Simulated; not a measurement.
Program: an electronic-structure code. Geometries: PBE0-D4/def2-TZVP. ΔE: electronic, gas phase. CCSD(T)/CBS is the MP2 limit (def2-TZVPP, def2-QZVPP) plus CCSD(T) − MP2 in def2-TZVPP, frozen cores. Functionals use def2-TZVPP. For Br outer-core shells are correlated without core-valence functions, which leaves a few kJ/mol of doubt a bond. Scalar relativity is left out up to krypton. Each species was taken in one conformer, which may not be the lowest.

Consider the formal exchange of groups at a Zn–Al bond: `[NH2][Zn][AlH][F]` + `C=CBr` → `[NH2][Zn][Br]` + `C=[CH][AlH][F]`.

CCSD(T)/CBS gives -1.86 eV.

Question: Another level gave -1.58 eV. Which?
A. BLYP-D4/def2-TZVPP
B. r2SCANh/def2-TZVPP
C. PBE-D4/def2-TZVPP
D. PBE0/def2-TZVPP

Answer: A. BLYP-D4 -1.58, PBE0 -1.70, r2SCANh -1.79, PBE-D4 -1.53 eV.

Largest T1 diagnostic among the species: 0.016.

In def2-TZVPP, CCSD(T) changes the Hartree–Fock value by +0.34 eV (the triples alone add +0.05 eV) and MP2 by +0.29 eV. Leaving LDA and LC-ωPBE aside and taking each functional with its dispersion term where it has one, the values, not all of them listed here, spread over 0.37 eV, from BHLYP-D4 to PBE-D4. From r2SCAN to r2SCAN0 (25 % exact exchange), in def2-TZVPP and without D4, ΔE moves by −0.11 eV.

Wall times of runs on species here (5 to 8 atoms): BLYP-D4/def2-TZVPP single point (4 runs), 0.8 to 3.1 s each; PBE0-D4/def2-TZVP vibrational analysis (4 runs), 29 s to 2.5 min each. They ran on 2 to 4 threads of Arm Neoverse V1 or Arm Neoverse V2 (where recorded). Some hosts were shared with other jobs. The program was a development build.
